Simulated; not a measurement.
Reactions of C5H10O2 (`CCC(C)C(=O)O`).

Gas-phase electronic energies from the program, PBE0-D4/def2-TZVP geometries. CCSD(T)/CBS is the MP2 limit (def2-TZVPP, def2-QZVPP) plus CCSD(T) − MP2 in def2-TZVPP, frozen cores. This one scheme is used for every species, atoms too. DFT in def2-TZVPP. No spin–orbit coupling; open shells (•) take unrestricted orbitals. Spin–orbit coupling would lower the free atoms: a little for C, O. Elements past krypton have def2 core potentials. For Br, Ta outer-core shells are correlated without core-valence functions, so the limit isn't a true one: a few kJ/mol of doubt a bond, and 10 to 20 or more in all where bonds break to atoms. Scalar relativity is left out up to krypton. Each species was taken in one conformer, which may not be the lowest.

```csv
reaction,CCSD(T)/CBS(def2) (eV)
`CCC(C)C(=O)O` + H₂ → `CCC(=O)O` + ethane,-0.58
`CCC(C)C(=O)O` + `[O]=[Ta]([OH])([F])[F]` → `C[O][Ta](=[O])([F])[F]` + `CCCC(=O)O`,0.52
`CCC(C)C(=O)O` → `[CH2]` (triplet) + `CCCC(=O)O`,4.57
`CCC(C)C(=O)O` → 5 C• + 10 H• + 2 O•,73.12
`CCC(C)C(=O)O` + HBr → `CCC(C)Br` + `O=CO`,?
`CCC(C)C(=O)O` + propene → methacrylic acid + `CCCC`,?
`CCC(C)C(=O)O` + `[OH][Al]([F])[F]` → `CC[O][Al]([F])[F]` + `CCC(=O)O`,0.55
`CCC(C)C(=O)O` + H₂ → `CCCC(=O)O` + CH₄,-0.65
`CCC(C)C(=O)O` + NH₃ → `CCC(C)N` + `O=CO`,?
`CCC(C)C(=O)O` → `O=[C]O`• + `C[CH]CC`•,4.28
```

Fill in the missing values. (Best estimate.)

The program gave: `CCC(C)C(=O)O` + HBr → `CCC(C)Br` + `O=CO`: +0.29 eV; `CCC(C)C(=O)O` + propene → methacrylic acid + `CCCC`: -0.05 eV; `CCC(C)C(=O)O` + NH₃ → `CCC(C)N` + `O=CO`: +0.62 eV.

Largest T1 diagnostic: 0.022, for `O=[C]O`•.

Wall times of runs on species here (2 to 17 atoms): PBE0-D4/def2-TZVPP single point (21 runs), 0.05 to 4.7 s each on 2 to 4 threads, plus one NVIDIA H100 GPU for 3 of the runs; PBE0-D4/def2-TZVP vibrational analysis (19 runs), 0.15 s to 4 min each on 2 to 4 threads, plus one NVIDIA H100 GPU for one of the runs. They ran on various AMD EPYC, Arm Neoverse and Intel Xeon processors (where recorded). Some hosts and some GPUs were shared, so the times are rough. The program was a development build.
